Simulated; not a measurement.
```yaml
crystal:
  periodic: [false, false, false]
  atoms:
    - {symbol: O, position_ang: [-0.533416, 0.678613, -1.961962]}
    - {symbol: Si, position_ang: [0.471442, 0.350987, -0.709558]}
    - {symbol: C, position_ang: [0.592281, -1.271325, 0.006656]}
    - {symbol: C, position_ang: [-0.105196, -0.429407, 0.800251]}
    - {symbol: Se, position_ang: [-1.001944, -0.638804, 2.426623]}
    - {symbol: H, position_ang: [-0.353913, 1.477112, -2.460848]}
    - {symbol: H, position_ang: [1.572734, 1.340394, -0.716408]}
    - {symbol: H, position_ang: [0.854462, -2.321164, 0.059073]}
    - {symbol: H, position_ang: [-1.408049, 0.767292, 2.538973]}
basis:
  gaussian: {orbitals: def2-TZVPD}
hamiltonian: {xc: {name: PBE0-DH}}
scf: {lower_state_search: full}
output: {forces: true}
```

```sh
$ dft run in.yaml --threads 4 --pin off --events-out ev --progress --plain --max-ram 10444MiB
```

Output, abridged:

```
Functional definition: PBE0-DH
1641 factors; integrals over basis functions are off by at most 1.1e-3 eV
mean field evaluation 1: about -77383.8281 eV, gradient 6.3e1 eV
mean field evaluation 2: about -77383.9165 eV, gradient 6.3e1 eV
mean field evaluation 4: about -77392.1208 eV, gradient 4.2e0 eV
mean field evaluation 8: about -77392.1743 eV, gradient 6.2e-1 eV
mean field evaluation 16: about -77392.1754 eV, gradient 7.0e-4 eV
mean field -77392.17543779 eV, -2844.1099890382 hartree, gradient 6.1e-6 eV, S^2 0.000000; 0 other end points of the search recorded, 0 dependent functions left out
17 core orbitals not correlated: weight in the atoms' cores, before any rotation towards them, 1.000 or more for the frozen orbitals, at most 0.000 for the correlated occupied ones
reference -77392.17546791 eV, -2844.1099901451 hartree; 19, 19 occupied and 214, 214 virtual orbitals, 1641 factors
second order -31.17571246 eV of doubles, -0.00000000 eV of singles
Total energy: -77396.07243197 eV, -2844.2532009327 hartree
Atom 0 at    -0.533416     0.678613    -1.961962 Å, force     0.148418     0.123414     0.043104 eV/Å
Atom 1 at     0.471442     0.350987    -0.709558 Å, force    -0.054434    -0.023975    -0.004200 eV/Å
Atom 2 at     0.592281    -1.271325     0.006656 Å, force    -0.028330     0.036746     0.015791 eV/Å
Atom 3 at    -0.105196    -0.429407     0.800251 Å, force     0.018389    -0.029349    -0.037123 eV/Å
Atom 4 at    -1.001944    -0.638804     2.426623 Å, force     0.018579     0.163795    -0.095343 eV/Å
Atom 5 at    -0.353913     1.477112    -2.460848 Å, force    -0.032494    -0.154320     0.091215 eV/Å
Atom 6 at     1.572734     1.340394    -0.716408 Å, force    -0.082706    -0.067999    -0.009416 eV/Å
Atom 7 at     0.854462    -2.321164     0.059073 Å, force    -0.031000     0.108333     0.005606 eV/Å
Atom 8 at    -1.408049     0.767292     2.538973 Å, force     0.043580    -0.156645    -0.009633 eV/Å
Dipole moment:     0.152438     0.334907    -0.175382 e Å
```

It took 23 s on 4 threads of an Arm Neoverse V1 on a shared host, with 0.91 GiB of host memory at the peak.
